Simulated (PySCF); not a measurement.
**Dipole response of Po⁻ (polonium, charge -1)**

[Xe] 4f14 5d10 6s2 6p5, 2P determinant. All numbers are calculated (PySCF 2.14, scalar relativity through the core potential, in aug-cc-pVTZ-PP with one added diffuse shell each of d, f type with ECP60MDF (6s5p5d3f, 67 functions)). Coupled (time-dependent) response in atomic units; α is the mean over directions.

| method | mean α (bohr³) | α xx, yy, zz | C₆ (like pair) | S(−4) |
| --- | --- | --- | --- | --- |
| wB97M-V | 109.2 | 90.01, 118.8, 118.8 | 1756 | 4216 |

S(−4) is the Cauchy moment in α(ω) = α(0) + S(−4) ω² + …

Spin-orbit coupling is absent.

α(iu) at wB97M-V:

| u (hartree) | α(iu) (bohr³) |
| --- | --- |
| 0 | 109.2 |
| 0.0500 | 99.88 |
| 0.100 | 81.47 |
| 0.200 | 51.85 |
| 0.300 | 35.19 |
| 0.500 | 19.31 |
| 0.750 | 11.22 |
| 1.00 | 7.470 |
| 1.50 | 4.135 |
| 2.00 | 2.683 |
| 3.00 | 1.413 |
| 5.00 | 0.5882 |

A single London oscillator, α(iu) = α/(1 + u²/ω²), gives C₆ = (3/4) ω α². Matching the computed C₆ needs ω = 4 × 1756 / (3 × 109.2²) = 0.196 hartree.

For an ion, C₆ is the dispersion term alone; charge-induced terms of lower order in 1/R come first.

The components differ because the open shell of this determinant is not spherical; for a pure term their mean is the scalar polarisability.

Energies and moments cover only the electrons outside the core potential. Spin-orbit coupling, absent here, splits the open shell strongly.
